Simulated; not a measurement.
The numbers below are computed, except where a source is named.
All-electron atom: No25+ in [Xe] 4f14 5d9.

Level of theory: scalar-relativistic Kohn-Sham, PBE, spin-unpolarised, spherical densities, point nucleus (a radial shooting solver on a logarithmic mesh with Libxc functionals).

Energy parts (Ry):
| part | energy |
|---|---|
| total | -72727.6680 |
| kinetic | 90634.8460 |
| electron-nucleus | -185099.6296 |
| Hartree | 22828.0062 |
| exchange-correlation | -1090.8906 |

Orbitals (lengths in bohr, moments of r in powers of bohr):
orbital  occ.  eigenvalue (Ry)      <r>  <1/r>
1s          2        -11107.32  0.01157  151.4
2s          2        -2202.262  0.04856  35.68
2p          6        -1756.733  0.04692  27.63
3s          2        -608.6426   0.1258  12.96
3p          6        -487.9486   0.1328  10.75
3d         10        -401.0040   0.1216  9.835
4s          2        -197.6249   0.2690  5.694
4p          6        -158.2845   0.2948  4.836
4d         10        -125.0609   0.3037  4.364
4f         14        -92.09367   0.2912  4.033
5s          2        -79.42849   0.5303  2.720
5p          6        -66.01249   0.5916  2.342
5d          9        -53.55103   0.6483  2.069
6s          0        -41.68612   0.9396  1.492
6p          0        -36.25068    1.040  1.320

The highest occupied level is 5d at -728.60 eV. Summed over all electrons, <r^2> = 10.76 bohr^2, which gives a Langevin (diamagnetic) susceptibility term of -8.53 x 10^-6 cm^3/mol.

The run behind this took 0.16 s of wall time on one thread (processor not recorded).
